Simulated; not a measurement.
Results of a calculation; reference values are marked as such.
The radon ion Rn4+, configuration [Hg] 6p2.

Code: a radial shooting solver on a logarithmic mesh with Libxc functionals. Model: Dirac Kohn-Sham, Wu-Cohen GGA, spin-unpolarised, spherical densities, finite nucleus; open shells fill j = l - 1/2 first; Fermi nuclear charge, rms radius 5.6915 fm.

Energy parts (eV):
part                       energy
total                  -642379.97
kinetic                 760942.95
electron-nucleus      -1633048.72
Hartree                 241194.09
exchange-correlation    -11468.29

Orbitals (lengths in bohr, moments of r in powers of bohr):
orbital  occ.  eigenvalue (eV)   <1/r>      <r>
1s1/2       2        -98390.67   109.2  0.01505
2s1/2       2        -17935.71   27.23  0.06254
2p1/2       2        -17270.00   27.21  0.05102
2p3/2       4        -14519.35   21.08  0.06045
3s1/2       2        -4430.233   9.966   0.1626
3p1/2       2        -4125.546   9.882   0.1532
3p3/2       4        -3503.468   8.273   0.1703
3d3/2       4        -3004.329   8.175   0.1475
3d5/2       6        -2874.066   7.830   0.1526
4s1/2       2        -1088.272   4.253   0.3566
4p1/2       2        -953.5011   4.145   0.3563
4p3/2       4        -797.0803   3.590   0.3915
4d3/2       4        -577.8555   3.401   0.3924
4d5/2       6        -548.7100   3.279   0.4034
4f5/2       6        -262.5287   2.975   0.4043
4f7/2       8        -255.4838   2.929   0.4101
5s1/2       2        -243.1265   1.823   0.7692
5p1/2       2        -194.1532   1.707   0.8105
5p3/2       4        -161.3186   1.504   0.8942
5d3/2       4         -90.7975   1.257    1.049
5d5/2       6         -86.3088   1.213    1.082
6s1/2       2         -61.1400  0.7478    1.749
6p1/2       2         -48.0459  0.6620    1.955
6p3/2       0         -42.7686  0.5958    2.146

The highest occupied level is 6p1/2 at -48.046 eV. The electron density at the nucleus is 3.757e+06 e/bohr^3. Summed over all electrons, <r^2> = 41.20 bohr^2, which gives a Langevin (diamagnetic) susceptibility term of -32.6 x 10^-6 cm^3/mol.

Cost: the calculation behind this took 0.23 s of wall time on one thread (processor not recorded).
